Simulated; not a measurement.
Spin polarisation of the 5f8 shell in Cm2+. Start: [Rn] 5f(up 4, down 4); electrons of 5f are moved from spin down to spin up, other shells keep equal spins. Method: scalar-relativistic Kohn-Sham, PBE, spin-polarised, spherical densities, finite nucleus; Fermi nuclear charge, rms radius of each element as measured or else 0.836 A^(1/3) + 0.57 fm; computed with a radial shooting solver on a logarithmic mesh with Libxc functionals.

moment (Bohr magnetons)	E - E(0) (eV)	e(5f up) (eV)	e(5f down) (eV)	6p down minus up (eV)	6s down minus up (eV)	5d down minus up (eV)
0	0.000	-16.860	-16.860	0.000	0.000	0.000
1	-0.137	-17.123	-16.576	0.394	0.535	0.558
2	-0.547	-17.364	-16.269	0.788	1.071	1.117
3	-1.232	-17.582	-15.940	1.185	1.609	1.675
4	-2.190	-17.779	-15.587	1.584	2.149	2.233
5	-3.424	-17.951	-15.211	1.987	2.692	2.790
6	-4.931	-18.099	-14.809	2.394	3.240	3.347

At moment 6 the spin-polarisation energy is -4.931 eV and the 5f exchange splitting 3.290 eV, that is 0.548 eV per Bohr magneton; E = -I m^2/4 would give I = 0.548 eV.

Timing: 7 timed runs behind this took 0.43 to 0.45 s of wall time each (median 0.44 s), on one thread (processor not recorded).
